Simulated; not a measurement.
Numerical settings for neutral thorium, [Rn] 6d2 7s2. All-electron calculation, Dirac Kohn-Sham, PBEsol, spin-unpolarised, spherical densities, point nucleus; open shells fill j = l - 1/2 first. Program: a radial shooting solver on a logarithmic mesh with Libxc functionals. The defaults (mesh step 0.008 in ln r, mesh end at 40 bohr or more with all orbitals vanishing there, Anderson mixing 0.5 over 9 steps, residual threshold near 1e-9 with the energy settled to 1e-9 hartree or 1e-11 of itself, here a cap of 86 iterations) give E = -26529.921 hartree and 6d3/2 at -3.278 eV in 15 iterations. Run on one thread of a shared host, so times are rough (Arm Neoverse N1): 0.29 s of CPU time, 0.29 s wall, 15 iterations on 2728 mesh points. Changes against that run (0 stands for a change within the tolerance of the run):

setting,iterations,converged,E (mhartree),e(6d3/2) (meV),CPU (s)
mesh step in ln r 0.003,15,yes,0,0,0.73
mesh step in ln r 0.08,2,no,diverged,-,0.03
mesh step in ln r 0.012,15,yes,0,0,0.21
mesh end (bohr) 1,14,level above zero,+6.18e+05,+1.28e+06,0.22
mesh end (bohr) 8,15,yes,+18.7,+568,0.27
residual threshold 1e-13,23,yes,0,0,0.36
residual threshold 0.001,8,yes,0,+0.579,0.21
mixing 1.5,14,yes,0,0,0.29
"linear mixing, mixing 1",86,no,+1.35e+06,+3.29e+03,4.4
"linear mixing, mixing 0.5",30,yes,0,0,0.45
mixing history 2,20,yes,0,0,0.34
iteration cap 3,3,no,+13.1,-812,0.09

Settled on a wrong energy, with an occupied level pushed above zero by the early mesh end: mesh end (bohr) 1 (+618 hartree). Apart from these: settings that end as converged yet miss the energy by more than 1 mhartree: mesh end (bohr) 8 (+0.0187 hartree). A mesh that ends early acts as a hard wall.
